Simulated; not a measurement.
The numbers below are computed, except where a source is named.
Species: Rn46+. Configuration: [Kr] 4d4 (the NIST ground configuration).

Level of theory: Dirac Kohn-Sham, PBE, spin-unpolarised, spherical densities, point nucleus; open shells are shared between the two j in proportion to 2j + 1 (a radial shooting solver on a logarithmic mesh with Libxc functionals).

Energy parts (eV):
total: -603552.22
kinetic: 723735.82
electron-nucleus: -1446084.19
Hartree: 127855.76
exchange-correlation: -9059.61

Orbitals (lengths in bohr, moments of r in powers of bohr; r(90%) holds 90 % of the orbital's charge):
1s1/2: occ. 2; eigenvalue (eV) -100702.5; <r^4> 2.779e-07; r(90%) 0.0277; small-component weight 1.09e-01
2s1/2: occ. 2; eigenvalue (eV) -20156.98; <r^4> 0.00003889; r(90%) 0.0983; small-component weight 2.54e-02
2p1/2: occ. 2; eigenvalue (eV) -19475.66; <r^4> 0.00002268; r(90%) 0.0857; small-component weight 2.55e-02
2p3/2: occ. 4; eigenvalue (eV) -16722.39; <r^4> 0.00003876; r(90%) 0.0981; small-component weight 2.21e-02
3s1/2: occ. 2; eigenvalue (eV) -6574.880; <r^4> 0.001330; r(90%) 0.237; small-component weight 8.80e-03
3p1/2: occ. 2; eigenvalue (eV) -6273.507; <r^4> 0.001137; r(90%) 0.228; small-component weight 8.74e-03
3p3/2: occ. 4; eigenvalue (eV) -5635.040; <r^4> 0.001655; r(90%) 0.251; small-component weight 7.78e-03
3d3/2: occ. 4; eigenvalue (eV) -5157.896; <r^4> 0.001051; r(90%) 0.225; small-component weight 7.63e-03
3d5/2: occ. 6; eigenvalue (eV) -5023.425; <r^4> 0.001172; r(90%) 0.231; small-component weight 7.38e-03
4s1/2: occ. 2; eigenvalue (eV) -2981.191; <r^4> 0.02028; r(90%) 0.464; small-component weight 3.75e-03
4p1/2: occ. 2; eigenvalue (eV) -2848.327; <r^4> 0.01991; r(90%) 0.463; small-component weight 3.67e-03
4p3/2: occ. 4; eigenvalue (eV) -2645.038; <r^4> 0.02638; r(90%) 0.496; small-component weight 3.37e-03
4d3/2: occ. 1.6; eigenvalue (eV) -2438.046; <r^4> 0.02425; r(90%) 0.489; small-component weight 3.21e-03
4d5/2: occ. 2.4; eigenvalue (eV) -2395.627; <r^4> 0.02611; r(90%) 0.498; small-component weight 3.13e-03

The highest occupied level is 4d5/2 at -2395.6 eV. The density falls to 0.001 e/bohr^3 at r = 0.92 bohr.

The calculation behind this took 0.15 s on one thread (processor not recorded).
